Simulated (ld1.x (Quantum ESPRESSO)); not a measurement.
**iron (Fe) TM: all-electron and pseudo phase curves**

iron (Fe), norm-conserving Troullier–Martins (Kleinman–Bylander form), made with ld1.x (Quantum ESPRESSO) 7.5 (PBEsol, fully relativistic). Core [Ar], reference 3d6 4s2 4p0. Waves: 4s (bound): rc 1.70 bohr; 4p (bound, empty): rc 3.15 bohr; 3d (bound): rc 1.55 bohr. Local part: all-electron potential smoothed inside 1.65 bohr (lloc = -2). Core correction: a·sin(br)/r model core inside 1.30 bohr.

Open shells are filled in proportion to 2j + 1 (rel_dist='average').

The phase is arctan(r·u′/u) with u = r·R(r), unwrapped; energies in Ry, scanned from -3 to 5 Ry. A pole is an energy at which the radial function vanishes at the test radius. The pseudo phase is shifted by a multiple of π to meet the all-electron one at the reference energy, and phase errors are pseudo minus all-electron; the curves can meet again beyond the range given. Levels narrower than the energy grid can be missing from the lists of poles.

Q: For each channel, where are the poles, and over which energies does the pseudopotential scatter like the atom?

A:

```
channel  radius (bohr)  reference energy (Ry)  poles, all-electron  poles, pseudo  unbroken range about the reference energy with phases within 0.05 rad  phase error 1 Ry above the reference energy (rad)
      s           3.40                  -0.39           0.23, 4.53     0.21, 1.54                                                              below 0.7                                             -0.028
   p1/2           3.40                  -0.10                 0.91     0.87, 3.49                                                              below 1.5                                             -0.012
   p3/2           3.40                  -0.09                 0.93     0.89, 3.47                                                              below 1.5                                             -0.012
   d3/2           3.40                  -0.56          -0.53, 2.19    -0.53, 2.29                                                              below 0.7                                             +0.016
   d5/2           3.40                  -0.55          -0.52, 2.20    -0.52, 2.30                                                              below 0.7                                             +0.016
```

Phases in the s channel:

| E (Ry) | all-electron | pseudo |
| --- | --- | --- |
| -3.00 | 1.383 | 1.382 |
| -2.76 | 1.372 | 1.372 |
| -2.52 | 1.360 | 1.359 |
| -2.28 | 1.345 | 1.344 |
| -2.04 | 1.326 | 1.325 |
| -1.80 | 1.301 | 1.300 |
| -1.56 | 1.266 | 1.266 |
| -1.32 | 1.214 | 1.213 |
| -1.08 | 1.124 | 1.123 |
| -0.84 | 0.927 | 0.924 |
| -0.60 | 0.281 | 0.278 |
| -0.36 | -0.944 | -0.944 |
| -0.12 | -1.371 | -1.374 |
| 0.12 | -1.527 | -1.533 |
| 0.36 | -1.614 | -1.626 |
| 0.60 | -1.678 | -1.705 |
| 0.84 | -1.736 | -1.807 |
| 1.08 | -1.801 | -2.100 |
| 1.32 | -1.888 | -4.319 |
| 1.56 | -2.026 | -4.725 |
| 1.80 | -2.304 | -4.852 |
| 2.04 | -2.963 | -4.963 |
| 2.28 | -3.818 | -5.121 |
| 2.52 | -4.226 | -5.448 |
| 2.76 | -4.405 | -6.265 |
| 3.00 | -4.502 | -7.101 |
| 3.24 | -4.563 | -7.432 |
| 3.48 | -4.606 | -7.578 |
| 3.72 | -4.638 | -7.659 |
| 3.96 | -4.664 | -7.712 |
| 4.20 | -4.686 | -7.749 |
| 4.44 | -4.705 | -7.777 |
| 4.68 | -4.723 | -7.801 |
| 4.92 | -4.740 | -7.820 |

The run behind this needed 1.2 s of wall time on one thread (processor not recorded).
